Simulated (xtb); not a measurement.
xtb input (GFN1-xTB):

```bash
xtb mol.xyz --gfn 1 --sp --chrg 0 --uhf 1
```
mol.xyz:
```
15

C     -2.87281460    -0.24967116    -0.46249685
C     -1.48500072    -0.61089969    -0.84405260
C     -0.41870022     0.02991169     0.04525011
C      0.99501821    -0.33655595    -0.37866661
C      2.08591135     0.27881194     0.45366965
O      1.90952326     1.01766748     1.38730128
H     -3.71605902    -0.81602310    -0.83280657
H     -3.07494619     0.64977762     0.10355227
H     -1.36898425    -1.70223831    -0.83793322
H     -1.29563464    -0.31794160    -1.89100364
H     -0.57498051    -0.27029333     1.08349122
H     -0.52997570     1.11671049     0.02796772
H      1.15187898    -1.42328269    -0.35768559
H      1.18893357    -0.04936920    -1.42091984
H      3.11709739     0.00173924     0.14470502
```

Output:

```
           -------------------------------------------------
          |                Calculation Setup                |
           -------------------------------------------------

           -------------------------------------------------
          |                 G F N 1 - x T B                 |
           -------------------------------------------------

        Reference                      10.1021/acs.jctc.7b00118
      * Hamiltonian:
        H0-scaling (s, p, d)           1.850000    2.250000    2.000000
        zeta-weighting                 0.000000
      * Dispersion:
        s8                             2.400000
        a1                             0.630000
        a2                             5.000000
        s9                             0.000000
      * Repulsion:
        kExp                           1.500000
        rExp                           1.000000
      * Coulomb:
        alpha                          2.000000
        third order                    atomic
        anisotropic                    false
      * Halogen bond correction:
        rad-scale                      1.300000
        damping                        0.440000

          ...................................................
          :                      SETUP                      :
          :.................................................:
          :  # basis functions                  42          :
          :  # atomic orbitals                  42          :
          :  # shells                           30          :
          :  # electrons                        35          :
          :  # halogen bonds                     0          :
          :  max. iterations                   250          :
          :  Hamiltonian                  GFN1-xTB          :
          :  restarted?                      false          :
          :  GBSA solvation                  false          :
          :  PC potential                    false          :
          :  electronic temp.          300.0000000     K    :
          :  accuracy                    1.0000000          :
          :  -> integral cutoff          0.2500000E+02      :
          :  -> integral neglect         0.1000000E-07      :
          :  -> SCF convergence          0.1000000E-05 Eh   :
          :  -> wf. convergence          0.2000000E-04 e    :
          :  Broyden damping             0.4000000          :
          :  net charge                          0          :
          :  unpaired electrons                  1          :
          ...................................................

 iter      E             dE          RMSdq      gap      omega  full diag
   1    -20.1689093 -0.201689E+02  0.808E+00    3.28       0.0  T
   2    -20.2535862 -0.846769E-01  0.485E+00    1.87       1.0  T
   3    -20.2515627  0.202354E-02  0.147E+00    1.71       1.0  T
   4    -20.2583070 -0.674436E-02  0.187E-01    1.43       1.0  T
   5    -20.2586261 -0.319068E-03  0.465E-02    1.55       1.0  T
   6    -20.2586501 -0.239963E-04  0.111E-02    1.54       2.3  T
   7    -20.2586520 -0.196307E-05  0.191E-03    1.54      13.5  T
   8    -20.2586521 -0.150247E-07  0.382E-04    1.55      67.7  T
   9    -20.2586521 -0.105450E-08  0.786E-05    1.55     328.7  T
  10    -20.2586521 -0.787885E-10  0.275E-05    1.55     938.7  T

   *** convergence criteria satisfied after 10 iterations ***

         #    Occupation            Energy/Eh            Energy/eV
      -------------------------------------------------------------
         1        2.0000           -0.7976205             -21.7044
       ...           ...                  ...                  ...
        12        2.0000           -0.5311551             -14.4535
        13        2.0000           -0.5170465             -14.0696
        14        2.0000           -0.5003130             -13.6142
        15        2.0000           -0.4901497             -13.3377
        16        2.0000           -0.4848193             -13.1926
        17        2.0000           -0.4501915             -12.2503
        18        1.0000           -0.3493330              -9.5058 (HOMO)
        19                         -0.2924439              -7.9578 (LUMO)
        20                         -0.1449332              -3.9438
        21                         -0.1243016              -3.3824
        22                         -0.1083685              -2.9489
        23                         -0.1072012              -2.9171
       ...                                ...                  ...
        42                          0.6753642              18.3776
      -------------------------------------------------------------
                  HL-Gap            0.0568891 Eh            1.5480 eV
             Fermi-level           -0.3603254 Eh           -9.8050 eV

 SCC (total)                   0 d,  0 h,  0 min,  0.011 sec
 SCC setup                      ...        0 min,  0.000 sec (  0.941%)
 Dispersion                     ...        0 min,  0.000 sec (  0.464%)
 classical contributions        ...        0 min,  0.000 sec (  0.262%)
 integral evaluation            ...        0 min,  0.003 sec ( 23.756%)
 iterations                     ...        0 min,  0.003 sec ( 26.426%)
 molecular gradient             ...        0 min,  0.005 sec ( 46.968%)
 printout                       ...        0 min,  0.000 sec (  1.062%)

         :::::::::::::::::::::::::::::::::::::::::::::::::::::
         ::                     SUMMARY                     ::
         :::::::::::::::::::::::::::::::::::::::::::::::::::::
         :: total energy             -20.021189174708 Eh    ::
         :: gradient norm              0.024480958410 Eh/a0 ::
         :: HOMO-LUMO gap              1.548030096799 eV    ::
         ::.................................................::
         :: SCC energy               -20.258652065957 Eh    ::
         :: -> electrostatic           0.047441270165 Eh    ::
         :: repulsion energy           0.242429355948 Eh    ::
         :: dispersion energy         -0.004966464699 Eh    ::
         :: halogen bond corr.         0.000000000000 Eh    ::
         :: add. restraining           0.000000000000 Eh    ::
         :: total charge              -0.000000000000 e     ::
         :::::::::::::::::::::::::::::::::::::::::::::::::::::

           -------------------------------------------------
          |                Property Printout                |
           -------------------------------------------------

    * Orbital Energies and Occupations

         #    Occupation            Energy/Eh            Energy/eV
      -------------------------------------------------------------
         1        2.0000           -0.7976205             -21.7044
       ...           ...                  ...                  ...
         6        2.0000           -0.6136119             -16.6972
         7        2.0000           -0.5985640             -16.2878
         8        2.0000           -0.5978711             -16.2689
         9        2.0000           -0.5670602             -15.4305
        10        2.0000           -0.5641145             -15.3503
        11        2.0000           -0.5449869             -14.8298
        12        2.0000           -0.5311551             -14.4535
        13        2.0000           -0.5170465             -14.0696
        14        2.0000           -0.5003130             -13.6142
        15        2.0000           -0.4901497             -13.3377
        16        2.0000           -0.4848193             -13.1926
        17        2.0000           -0.4501915             -12.2503
        18        1.0000           -0.3493330              -9.5058 (HOMO)
        19                         -0.2924439              -7.9578 (LUMO)
        20                         -0.1449332              -3.9438
        21                         -0.1243016              -3.3824
        22                         -0.1083685              -2.9489
        23                         -0.1072012              -2.9171
        24                         -0.1052966              -2.8653
        25                         -0.0959519              -2.6110
        26                         -0.0647036              -1.7607
        27                         -0.0524667              -1.4277
        28                         -0.0505238              -1.3748
        29                          0.0406013               1.1048
       ...                                ...                  ...
        42                          0.6753642              18.3776
      -------------------------------------------------------------
                  HL-Gap            0.0568891 Eh            1.5480 eV
             Fermi-level           -0.3603254 Eh           -9.8050 eV

  Mulliken/CM5 charges         n(s)   n(p)   n(d)
     1C    -0.10931 -0.21582   1.067  3.042  0.000
     2C    -0.02663 -0.13347   1.026  3.001  0.000
     3C    -0.03784 -0.14657   1.026  3.012  0.000
     4C    -0.08487 -0.18816   1.041  3.044  0.000
     5C     0.39292  0.37546   1.050  2.557  0.000
     6O    -0.46870 -0.52604   1.727  4.741  0.000
     7H     0.03485  0.08658   0.965  0.000  0.000
     8H     0.03595  0.08834   0.964  0.000  0.000
     9H     0.03054  0.08527   0.969  0.000  0.000
    10H     0.03852  0.09265   0.961  0.000  0.000
    11H     0.04124  0.09884   0.959  0.000  0.000
    12H     0.04152  0.09919   0.958  0.000  0.000
    13H     0.04869  0.10420   0.951  0.000  0.000
    14H     0.04869  0.10422   0.951  0.000  0.000
    15H     0.01444  0.07532   0.986  0.000  0.000

Wiberg/Mayer (AO) data.
largest (>0.10) Wiberg bond orders for each atom

 ---------------------------------------------------------------------------
     #   Z sym  total        # sym  WBO       # sym  WBO       # sym  WBO
 ---------------------------------------------------------------------------
     1   6 C    3.176 --     2 C    1.093     8 H    0.987     7 H    0.986
     2   6 C    3.998 --     1 C    1.093     3 C    1.000     9 H    0.958
                            10 H    0.933
     3   6 C    3.993 --     4 C    1.006     2 C    1.000    11 H    0.978
                            12 H    0.977
     4   6 C    3.995 --     3 C    1.006     5 C    1.004    13 H    0.951
                            14 H    0.950
     5   6 C    3.848 --     6 O    1.854     4 C    1.004    15 H    0.942
     6   8 O    2.014 --     5 C    1.854
     7   1 H    1.004 --     1 C    0.986
     8   1 H    1.002 --     1 C    0.987
     9   1 H    1.010 --     2 C    0.958
    10   1 H    1.008 --     2 C    0.933
    11   1 H    1.007 --     3 C    0.978
    12   1 H    1.005 --     3 C    0.977
    13   1 H    1.005 --     4 C    0.951
    14   1 H    1.005 --     4 C    0.950
    15   1 H    1.010 --     5 C    0.942
 ---------------------------------------------------------------------------

Topologies differ in total number of bonds
Writing topology from bond orders to xtbtopo.mol

 dipole moment from electron density (au)
     X       Y       Z
   0.1475  -0.9520  -1.2853  total (Debye):    4.083

           -------------------------------------------------
          | TOTAL ENERGY              -20.021189174708 Eh   |
          | GRADIENT NORM               0.024480958410 Eh/α |
          | HOMO-LUMO GAP               1.548030096799 eV   |
           -------------------------------------------------

------------------------------------------------------------------------
------------------------------------------------------------------------
 total:
 SCF:
Note: The following floating-point exceptions are signalling: IEEE_DENORMAL
normal termination of xtb
```
